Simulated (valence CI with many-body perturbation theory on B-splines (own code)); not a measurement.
**Fr⁷³⁺: what the settings do**

Calculated by valence CI with perturbative core correlation (CI+MBPT): four valence electrons over a frozen Dirac-Fock core [Ne], radial functions for each j: 6 s, 6 p, 5 d, 3 f, 1 g, with the one-electron correlation potential Σ1 (screened to all orders), the two-electron term Σ2, the three-electron term Σ3, Breit, model QED; selected single and double excitations, second order for the rest, scaled by the run's own slope (own B-spline code, finite nucleus).

The last digits are not significant, and no measured levels were compared; by estimate large intervals hold to a few tenths of a per cent, small ones and those within an open d or f shell to about a per cent.

The reference run has the lowest level (3s^2 3p1/2^2) J=0 and an ionisation energy of 9895.68 eV. Its largest variational space holds 9997 state functions.

Levels are named by their leading jj configuration (3d3/2^4 stands for four electrons in 3d with j = 3/2), which in mixed levels can hold well under half, so a name can repeat and another be missing.

Changed runs:
A. scale of Σ1 1 → 0
B. highest l in the core sums 6 → 7
C. Davidson tolerance 2e-05 → 0.001
D. scale of Σ2 1 → -1 (bad on purpose)

Excitation energies of the reference run in cm⁻¹, and shifts in cm⁻¹:

```csv
Level,Reference,A,B,C,D
(3s^2 3p1/2 3p3/2) J=1,6254230,-2420,-1.7,0,-3481
(3s^2 3p1/2 3p3/2) J=2,6342690,-2417,-1.7,0,-2977
(3s 3p1/2^2 3p3/2) J=2,8044010,+178,+2.7,0,-1856
(3s 3p1/2^2 3p3/2) J=1,8292950,+149,+10,0,+1849
(3s^2 3p1/2 3d3/2) J=2,8433730,+17,+36,0,+959
(3s^2 3p1/2 3d3/2) J=1,8907380,+47,+28,0,+13259
(3s^2 3p1/2 3d5/2) J=2,10019500,-1892,+29,0,+6033
(3s^2 3p1/2 3d5/2) J=3,10039000,-1920,+29,0,+4147
(3s 3p1/2^2 3d3/2) J=1,10268600,+2629,+40,0,+3803
(3s 3p1/2^2 3d3/2) J=2,10344700,+2622,+40,0,+4386
(3s 3p1/2^2 3d5/2) J=3,11808100,+705,+33,0,+7387
(3s 3p1/2^2 3d5/2) J=2,11948600,+715,+33,0,+7922
Ionisation energy (eV),9895.68,-1.30,-0.0014,0,-0.48
```

No effect on these energies: C.

Run times: 5 timed runs behind this took 12 to 13 s of wall time each (median 12 s), on one thread of Arm Neoverse V1. The hosts were shared with other jobs.
